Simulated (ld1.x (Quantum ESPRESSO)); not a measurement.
# Debugging a pseudopotential input (tin, ld1.x (Quantum ESPRESSO) 7.5)

Command:

```bash
ld1.x < Sn.in > Sn.out
```

Input:

```
&input
   title='Sn', zed=50., rel=2, dft='WC', iswitch=3,
   config='[Kr] 4d10 5s2 5p1', rel_dist='average',
   nld=5, rlderiv=2.00, eminld=-4.0, emaxld=5.0, deld=0.02
 /
 &inputp
   pseudotype=2, tm=.true., lloc=1,
   nlcc=.false.,
   file_pseudopw='Sn.UPF', file_wfcaegen='ae.wfc', file_wfcncgen='nc.wfc', file_beta='beta', file_chi='chi'
 /
3
5P  2  1   1.00   0.00  1.75  1.75  0.0
4D  3  2  10.00   0.00  1.55  1.55  0.0
5S  1  0   2.00   0.00  1.85  1.85  0.0
 &test
   configts(1)='4d10 5s2 5p1'
 /
```

This is an input that runs to its end, with one change: lloc set to 1 without reordering the list of waves. The unchanged file is no sound one. Note: ghost states, extra bound levels that the all-electron valence spectrum of the same l lacks: p1/2 at -580.9 eV, p3/2 at -515.9 eV. A true bound ghost makes a file unfit for plane-wave use.

Task: How does the run end?

Result: The program refuses the input: "ld1_setup: mismatch between lloc and l of spin-orbit split wfc chosen for local potential".

```
Program LD1 v.7.5

 %%%%%%%%%%%%%%%%%%%%%%%%%%%%%%%%%%%%%%%%%%%%%%%%%%%%%%%%%%%%%%%%%%%%%%%%%%%%%%
     Error in routine ld1_setup (4):
     mismatch between lloc and l of spin-orbit split wfc chosen for local potential
 %%%%%%%%%%%%%%%%%%%%%%%%%%%%%%%%%%%%%%%%%%%%%%%%%%%%%%%%%%%%%%%%%%%%%%%%%%%%%%

     stopping ...
```
